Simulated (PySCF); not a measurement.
Level of theory: TPSSh-D3(BJ)/def2-TZVP // TPSS-D3(BJ)/def2-SVP in PySCF. Gas-phase values, no solvent. One relaxed conformer stands for a flexible species; it need not be the lowest. 

Reference species: [Zn(F)2] (neutral, multiplicity 1).

| Item | Result |
|---|---|
| coordination number | 2 |
| LUMO | -2.38 eV |
| HOMO–LUMO gap | 7.05 eV |

Changed species: [Zn(N(CH3)2)2] (2 of 2 F replaced by N(CH3)2; the reference has 0 of 2 F replaced by N(CH3)2).

Predict the effect on the coordination number, LUMO and HOMO–LUMO gap.

the coordination number stays essentially unchanged; the LUMO rises by 1.82 eV, to -0.56 eV; the HOMO–LUMO gap decreases by 2.58 eV, to 4.47 eV.
